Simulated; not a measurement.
Consider the cleavage of the Si–B bond: `CB[SiH2]CC` + H–F → `CC[SiH2]F` + `BC`.

Calculated with an electronic-structure code (gas phase, PBE0-D4/def2-TZVP geometries, no zero-point term in ΔE). CCSD(T)/CBS is the MP2 limit (def2-TZVPP, def2-QZVPP) plus CCSD(T) − MP2 in def2-TZVPP, frozen cores. This one scheme is used for every species. DFT in def2-TZVPP. B3LYP here is the variant with VWN-RPA as its local correlation; programs differ in this. Each species was taken in one conformer, which may not be the lowest.

```tsv
level	ΔE (kcal/mol)	difference from CCSD(T)/CBS
PBE-D4	-32.7	4.4
r2SCAN-D4	-37.7	-0.6
B3LYP-D4	-38.2	-1.1
ωB97X-V	-38.2	-1.1
B3LYP	-40.8	-3.7
MP2/def2-TZVPP	-38.4	-1.3
SCS-MP2/def2-TZVPP	-40.1	-3.0
HF/def2-QZVPP	-46.7	-9.6
MP2/def2-QZVPP	-38.6	-1.5
MP2/CBS(def2)	-38.4	-1.3
CCSD(T)/CBS	-37.1	0
```

Largest T1 diagnostic among the species: 0.011.

From PBE to PBE0 (25 % exact exchange), in def2-TZVPP and without D4, ΔE moves by −1.3 kcal/mol. In def2-TZVPP, CCSD(T) changes the Hartree–Fock value by +9.1 kcal/mol (the triples alone add +1.2 kcal/mol) and MP2 changes it by +7.8 kcal/mol.

CCSD(T)/CBS has its own doubt, a few kJ/mol and more with outer-core shells, so smaller differences from it don't rank the levels.

Wall times of runs on species here: PBE0-D4/def2-TZVP vibrational analysis (3 runs), 1.2 s to 1.7 min each. They ran on 2 threads of AMD EPYC 7R13 (where recorded), plus one NVIDIA H100 GPU for one of the runs. Some shared hosts and GPUs; development build.
